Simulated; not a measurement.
Two members of one family ((ring)TiCl3), computed with an electronic-structure code in the gas phase; def2 core potentials for I, no spin–orbit coupling. The two geometries come from different levels. Binding counts from free atoms in the multiplicity of their measured ground term, without zero-point energy. Sets without diffuse functions give affinities that are too small. Names give formal oxidation states. A dash marks a value that wasn't run or was left out as unsound. The structures are stationary points that may keep the symmetry of their start. Remarks come from the PBE and PBE0 runs and from stability tests at other levels; not every state was tested. A HOMO above zero means that the electron is unbound at that level and held by the basis, or that self-interaction error raises the level; the energy of removing that electron tells which. HOMO above LUMO (over both spins in singlets and doublets, within one spin in higher multiplets; at PBE or PBE0), or a gap under 0.15 eV within one spin, warns that the state may not be the lowest or that an electron is smeared out.

First: Ti(C5H4Cl)Cl3 (singlet, charge 0, r2SCAN-D4/def2-SVP geometry).

```xyz
14

Ti    0.625   -0.875    0.630
C    -1.378    0.275    0.057
Cl   -2.855   -0.196    0.790
C    -0.843   -0.271   -1.140
C     0.409    0.356   -1.359
C     0.637    1.283   -0.305
C    -0.470    1.237    0.577
H    -1.302   -1.054   -1.739
H     1.103    0.126   -2.168
H     1.536    1.885   -0.168
H    -0.598    1.792    1.506
Cl    0.384   -0.685    2.819
Cl    2.813   -0.949    0.319
Cl   -0.062   -2.927    0.181
```

| level | HOMO (eV) | LUMO (eV) | gap (eV) | vertical IE (eV) | vertical EA (eV) | vertical triplet (eV) | binding per atom (eV) |
| --- | --- | --- | --- | --- | --- | --- | --- |
| PBE-D4/def2-SVP | -6.47 | -3.76 | 2.71 | – | – | – | 4.85 |
| PBE-D4/def2-TZVP | -6.60 | -3.86 | 2.73 | 8.97 | 1.36 | 2.96 | – |
| r2SCAN-D4/def2-TZVP | -6.85 | -3.87 | 2.98 | – | – | 2.90 | – |
| PBE0-D4/def2-SVP | -7.68 | -3.03 | 4.65 | – | – | – | 4.67 |
| PBE0-D4/def2-TZVP | -7.72 | -3.02 | 4.71 | 9.33 | 1.91 | 2.79 | 4.63 |

Metal–donor distances: 5 × C 2.35 to 2.38 Å, 3 × Cl 2.21 Å. Remarks: gap within one spin near zero at PBE or PBE0 (+1 doublet), HOMO above zero (-1 doublet), gap within one spin near zero at PBE or PBE0 (triplet).

Second: Ti(C5H4I)Cl3 (singlet, charge 0, PBE-D4/def2-SVP geometry).

Cartesian coordinates in Å:
```
Ti -1.0938 0.6032 0.0062
C 0.4900 -0.8925 -0.9482
I 0.0340 -1.8334 -2.7571
C 0.1661 -1.3888 0.3510
C 0.6037 -0.4192 1.2958
C 1.2001 0.6647 0.5821
C 1.1322 0.3763 -0.8089
H -0.3605 -2.3240 0.5677
H 0.4603 -0.4722 2.3816
H 1.5932 1.5874 1.0264
H 1.4685 1.0191 -1.6283
Cl -1.3893 1.8553 -1.7972
Cl -1.4708 1.9911 1.6917
Cl -2.8338 -0.7670 0.0372
```

Task: Estimate the same table for the second.

Result: 
```json
{"level": "PBE-D4/def2-SVP", "HOMO (eV)": "-6.24", "LUMO (eV)": "-3.77", "gap (eV)": "2.48", "vertical IE (eV)": "–", "vertical EA (eV)": "–", "vertical triplet (eV)": "–", "binding per atom (eV)": "4.78"}
{"level": "PBE-D4/def2-TZVP", "HOMO (eV)": "-6.35", "LUMO (eV)": "-3.87", "gap (eV)": "2.48", "vertical IE (eV)": "8.65", "vertical EA (eV)": "1.45", "vertical triplet (eV)": "2.80", "binding per atom (eV)": "–"}
{"level": "r2SCAN-D4/def2-TZVP", "HOMO (eV)": "-6.60", "LUMO (eV)": "-3.87", "gap (eV)": "2.73", "vertical IE (eV)": "–", "vertical EA (eV)": "–", "vertical triplet (eV)": "2.77", "binding per atom (eV)": "–"}
{"level": "PBE0-D4/def2-SVP", "HOMO (eV)": "-7.38", "LUMO (eV)": "-3.04", "gap (eV)": "4.34", "vertical IE (eV)": "–", "vertical EA (eV)": "–", "vertical triplet (eV)": "–", "binding per atom (eV)": "4.60"}
{"level": "PBE0-D4/def2-TZVP", "HOMO (eV)": "-7.42", "LUMO (eV)": "-3.02", "gap (eV)": "4.40", "vertical IE (eV)": "9.01", "vertical EA (eV)": "1.96", "vertical triplet (eV)": "2.68", "binding per atom (eV)": "4.55"}
```

Metal–donor distances: 5 × C 2.36 to 2.38 Å, 3 × Cl 2.21 to 2.22 Å. Remarks: HOMO above zero (-1 doublet).

Wall-clock times with 14 atoms in the input: PBE-D4/def2-SVP single point (2 runs), 8.5 to 9.5 s each on 4 to 6 threads; PBE0-D4/def2-SVP single point (2 runs), 15 to 16 s each on 4 to 6 threads; PBE-D4/def2-TZVP single point (8 runs), 21 s to 2.3 min each on 4 to 6 threads; PBE-D4/def2-SVP relaxation, 49 s on 6 threads; r2SCAN-D4/def2-SVP relaxation, 58 s on 4 threads; r2SCAN-D4/def2-TZVP single point (4 runs), 35 s to 3.6 min each on 4 to 6 threads; PBE0-D4/def2-TZVP single point (8 runs), 41 s to 6 min each on 4 to 6 threads. They ran on AMD EPYC or Intel Xeon at 2.5 GHz. Launch command of the longest: `dft run in.yaml --threads 6 --pin off --events-out ev --progress --plain --max-ram 7833MiB`. The times give a sense of scale, and aren't a controlled comparison. The hosts were shared, so the times are rough. The program was a development build.
